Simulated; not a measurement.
Th2+, 88 electrons, occupied as [Rn] 5f1 6d1.

Calculated with a radial shooting solver on a logarithmic mesh with Libxc functionals: scalar-relativistic Kohn-Sham, PBE, spin-unpolarised, spherical densities, finite nucleus; Fermi nuclear charge, rms radius 5.7848 fm.

Energy parts (eV):
part                       energy
total                  -719273.03
kinetic                 837457.19
electron-nucleus      -1812297.13
Hartree                 267898.20
exchange-correlation    -12331.29

Orbitals (lengths in bohr, moments of r in powers of bohr; <r^-3> diverges for s and p1/2):
| orbital | occ. | eigenvalue (eV) | <r> | <r^-3> | <1/r> |
|---|---|---|---|---|---|
| 1s | 2 | -109918.9 | 0.01410 | - | 117.9 |
| 2s | 2 | -20392.34 | 0.05924 | - | 27.78 |
| 2p | 6 | -17079.43 | 0.05487 | 43280 | 23.49 |
| 3s | 2 | -5117.448 | 0.1528 | - | 10.26 |
| 3p | 6 | -4191.841 | 0.1565 | 10410 | 9.045 |
| 3d | 10 | -3358.521 | 0.1422 | 1179 | 8.413 |
| 4s | 2 | -1292.817 | 0.3318 | - | 4.468 |
| 4p | 6 | -989.9973 | 0.3565 | 2701 | 3.953 |
| 4d | 10 | -674.9811 | 0.3707 | 277.6 | 3.570 |
| 4f | 14 | -337.6896 | 0.3702 | 61.15 | 3.221 |
| 5s | 2 | -291.1880 | 0.6979 | - | 1.993 |
| 5p | 6 | -198.9999 | 0.7857 | 616.5 | 1.723 |
| 5d | 10 | -99.5741 | 0.9321 | 50.56 | 1.415 |
| 6s | 2 | -55.8727 | 1.551 | - | 0.8456 |
| 6p | 6 | -33.9686 | 1.897 | 98.62 | 0.6779 |
| 6d | 1 | -13.7426 | 2.869 | 4.489 | 0.4405 |
| 5f | 1 | -13.7017 | 1.653 | 4.056 | 0.8141 |

The highest occupied level is 5f at -13.702 eV. For comparison, the ionisation energy in NIST's Atomic Spectra Database is 18.32 eV (semi-empirical). In exact Kohn-Sham theory the highest level is minus the ionisation energy, but local and semilocal functionals leave it too shallow, through self-interaction and a potential that decays too fast; potentials with the right tail come closer. The electron density at the nucleus is 5.728e+06 e/bohr^3 (large components only). The density falls to 0.001 e/bohr^3 at r = 4.14 bohr.

Beside tabulated values, note that spin-unpolarised runs miss the spin-polarisation part of the exchange energy of open shells, and scalar-relativistic runs lack spin-orbit coupling.

Cost: the run behind this took 0.14 s of wall time on one thread (processor not recorded).
